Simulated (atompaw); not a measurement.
# Building the PAW (atompaw) potential for Ac (LDA (PW92), scalar-relativistic).

actinium, PAW, made with atompaw 4.2.0.5 (LDA (PW92), scalar-relativistic). Core [Xe] 4f14 5d10, reference 5f0 6s2 6p6 6d1 7s1.75 7p0 (charge +0.25). Waves: 6s (bound): rc 2.95 bohr; 7s (bound): rc 2.80 bohr; 6p (bound): rc 2.90 bohr; 7p (bound, empty): rc 3.00 bohr; 6d (bound): rc 3.00 bohr; 6d channel at 2.75 Ry: rc 3.00 bohr; 5f (bound, empty): rc 1.50 bohr; 5f channel at 1.05 Ry: rc 3.00 bohr. Local part: bessel scheme, radius 2.45 bohr. Core correction: smooth core density matched at 1.55 bohr. Augmentation charge: besselshape compensation charge, radius 2.70 bohr; PAW radius 3.00 bohr; waves and projectors: custom polynom2 7 10 vanderbiltortho.

All-electron outer shells of the reference configuration (LDA (PW92), scalar-relativistic, ld1.x):

```csv
shell,level (eV),outermost node (bohr),outermost maximum (bohr)
5p,-176.47,0.43,0.75
5d,-81.55,0.45,0.86
6s,-42.19,0.83,1.45
6p,-21.61,0.95,1.75
7s,-5.24,1.90,3.67
6d,-3.61,1.17,2.65
7p,-2.19,2.39,5.07
5f,-1.44,0.47,1.27
```

Task: Does the generator finish with these settings?

Result: Yes, a potential is produced.

Task: Estimate the cutoffs (Ry, on a coarse ladder) from which the occupation-weighted sum of valence levels, in a spherical-Bessel basis at the reference potential, stays within 10 and 1 mRy of its value at 400 Ry.

Result: 25 Ry and 50 Ry. The cutoffs count occupied waves only; the empty 5f level needs 160 Ry at the loose tolerance.

Task: What does a ghost test show?

Result: No extra level below or beside the all-electron valence levels (s, p, d, f tested).

Task: Is the overlap operator S = 1 + Σ q|β⟩⟨β| positive definite (Bessel basis up to 400 Ry)?

Result: Yes: its lowest eigenvalue is 0.53 (f channel).

Task: Which valence shell sets the plane-wave cutoff?

Result: 6p: its level needs 30 Ry to come within 1 mRy, against 18 Ry for 6s.

Cost: the atompaw run behind this took 14 s of wall time on one thread (processor not recorded).
